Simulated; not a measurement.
A set of 12 reactions (ligand exchange), with CCSD(T)/CBS values in kJ/mol:

| reaction | ΔE |
| --- | --- |
| `[SiH3]O[SiH2][SiH3]` + `[F][AlH][SH]` → `[F][AlH][S][SiH3]` + `O[SiH2][SiH3]` | 44.7 |
| `O[SiH](O)N[SiH](Cl)Cl` + `O[SiH](O)S` → `O[SiH](O)S[SiH](O)O` + `N[SiH](Cl)Cl` | -2.9 |
| `F[CH]([SiH3])[AlH][SiH3]` + NH₃ → `[NH2][AlH][SiH3]` + `FC[SiH3]` | -108.1 |
| `O[SiH](O)N[SiH](Cl)Cl` + `N[Si](F)(F)F` → `O[SiH](O)N[Si](F)(F)F` + `N[SiH](Cl)Cl` | -2.1 |
| `[OH][W]([OH])([OH])([OH])([Cl])[Cl]` + HCl → `[OH][W]([OH])([OH])([Cl])([Cl])[Cl]` + H₂O | -1.0 |
| `N[SiH2][SiH2]F` + `F[SiH](F)S` → `F[SiH2]S[SiH](F)F` + `N[SiH3]` | -83.0 |
| `F[SiH]([SiH3])O[SiH3]` + `[NH2][Sc]([OH])[OH]` → `[NH2][Sc]([OH])[O][SiH3]` + `O[SiH](F)[SiH3]` | -11.2 |
| `CBC(C)Cl` + `C=N` → `C=NBC` + `CCCl` | -99.9 |
| `O[SiH2]F` + `[OH][GeH3]` → `O[SiH2][O][GeH3]` + H–F | 23.0 |
| `[NH]=[Nb]([F])([Cl])[Cl]` + HCl → `[NH]=[Nb]([Cl])([Cl])[Cl]` + H–F | -3.7 |
| `CC[SiH2]O` + HI → `CC[SiH2]I` + H₂O | -7.6 |
| `O[Si](F)(Cl)Br` + CH₃NH₂ → `CN[Si](O)(F)Cl` + HBr | 12.8 |

Computed with an electronic-structure code on PBE0-D4/def2-TZVP structures; ΔE is electronic, products minus reactants. CCSD(T)/CBS is the MP2 limit (def2-TZVPP, def2-QZVPP) plus CCSD(T) − MP2 in def2-TZVPP, frozen cores. This one scheme is used for every species. Functionals use def2-TZVPP. B3LYP here is the variant with VWN-RPA as its local correlation; programs differ in this. Elements past krypton have def2 core potentials. For Br, Ge, I, Nb, Sc, W outer-core shells are correlated without core-valence functions, which leaves a few kJ/mol of doubt a bond. Scalar relativity is left out up to krypton. Each species was taken in one conformer, which may not be the lowest. Close contacts that the SMILES don't draw, and that count in the energies: Cl···B 2.30 Å in `CBC(C)Cl`.

Question: Give the mean, mean absolute and largest difference (level minus CCSD(T)/CBS, kJ/mol) for: PBE-D4, r2SCAN-D4, PBE0-D4, ωB97M-V, B2PLYP, r2SCAN, PBE0, B3LYP, HF/def2-TZVPP, MP2/def2-TZVPP, CCSD(T)/def2-TZVPP, MP2/def2-QZVPP, HF/CBS(def2), CCSD/CBS(def2). (Estimate.)

Answer: Computed: 
```
             level  mean  mean absolute  largest
            PBE-D4  -0.5            7.7    -14.9
         r2SCAN-D4   0.5            4.6     13.8
           PBE0-D4  -0.8            4.9    -10.2
           ωB97M-V   2.4            4.0     14.4
            B2PLYP   0.9            5.1    -13.0
            r2SCAN   0.5            5.4     14.7
              PBE0  -0.4            5.8    -13.2
             B3LYP   2.2            8.3    -23.0
     HF/def2-TZVPP   4.4           11.2     20.0
    MP2/def2-TZVPP  -2.6            3.2    -12.3
CCSD(T)/def2-TZVPP   1.8            3.3     10.1
    MP2/def2-QZVPP  -3.6            4.2    -14.6
      HF/CBS(def2)   4.5           11.7     22.3
    CCSD/CBS(def2)   1.2            2.2      4.5
```

The largest T1 diagnostic in the set is 0.022, for `[OH][W]([OH])([OH])([Cl])([Cl])[Cl]` (customary mark 0.02).

CCSD(T)/CBS is a level of theory with its own doubt, and the functionals carry their triple-zeta basis error, so these figures describe this set and don't rank the functionals.

Wall-clock times of runs on species here (2 to 13 atoms): PBE-D4/def2-TZVPP single point (43 runs), 0.2 to 7.5 s each on 2 to 4 threads, plus one NVIDIA H100 GPU for 5 of the runs; r2SCAN-D4/def2-TZVPP single point (43 runs), 0.45 to 18 s each on 2 to 4 threads, plus one NVIDIA H100 GPU for 5 of the runs; wB97M-V/def2-TZVPP single point (43 runs), 0.55 to 34 s each on 2 to 4 threads, plus one NVIDIA H100 GPU for 5 of the runs; CCSD(T)/def2-QZVPP single point (11 runs), 0.75 s to 4.3 min each on 2 to 4 threads, plus one NVIDIA H100 GPU for one of the runs; CCSD(T)/def2-TZVPP single point (43 runs), 0.25 s to 5.8 min each on 2 to 4 threads, plus one NVIDIA H100 GPU for 9 of the runs; PBE0-D4/def2-TZVP vibrational analysis (37 runs), 0.8 s to 5 min each on 2 to 4 threads, plus one NVIDIA H100 GPU for 4 of the runs. They ran on various AMD EPYC, Arm Neoverse and Intel Xeon processors (where recorded). Some hosts and some GPUs were shared, so the times are rough. The program was a development build.
